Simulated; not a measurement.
Task: The mean radii <r> (bohr) of the occupied orbitals of an atom or ion are listed with their occupations. All-electron calculation, Dirac Kohn-Sham, LDA (Slater exchange, Perdew-Wang correlation), spin-unpolarised, spherical densities, point nucleus. Program: a radial shooting solver on a logarithmic mesh with Libxc functionals.

| orbital | occ. | <r> |
|---|---|---|
| 1s1/2 | 2 | 0.01258 |
| 2s1/2 | 2 | 0.05196 |
| 2p1/2 | 2 | 0.04177 |
| 2p3/2 | 4 | 0.05271 |
| 3s1/2 | 2 | 0.1357 |
| 3p1/2 | 2 | 0.1271 |
| 3p3/2 | 4 | 0.1467 |
| 3d3/2 | 4 | 0.1261 |
| 3d5/2 | 6 | 0.1318 |
| 4s1/2 | 2 | 0.2935 |
| 4p1/2 | 2 | 0.2910 |
| 4p3/2 | 4 | 0.3291 |
| 4d3/2 | 4 | 0.3236 |
| 4d5/2 | 6 | 0.3346 |
| 4f5/2 | 6 | 0.3191 |
| 4f7/2 | 8 | 0.3244 |
| 5s1/2 | 2 | 0.6011 |
| 5p1/2 | 2 | 0.6215 |
| 5p3/2 | 4 | 0.7026 |
| 5d3/2 | 4 | 0.7747 |
| 5d5/2 | 6 | 0.8029 |
| 6s1/2 | 2 | 1.318 |
| 6p1/2 | 2 | 1.461 |
| 6p3/2 | 2 | 1.700 |
| 5f5/2 | 6 | 1.167 |
| 5f7/2 | 3 | 1.201 |
| 7s1/2 | 1 | 3.232 |
| 7p1/2 | 2 | 3.858 |

Name the element and its charge. Open shells, if any, fill j = l - 1/2 first.

Result: Z = 97, berkelium, charge +1: Bk+ in [Hg] 5f9 6p4 7s1 7p2. The 1s radius gives Z: for a bare nucleus <r> = (2 gamma + 1)/(2Z) with gamma = sqrt(1 - (Z/c)^2), 0.01244 bohr for Z = 97, and screening makes it slightly larger (0.01258 here). The occupations add up to 96, and the charge is Z minus that.

Time and hardware: the run behind this needed 0.21 s of wall time on one thread of AMD EPYC 7R43. The host was shared with other jobs, which can slow a run.
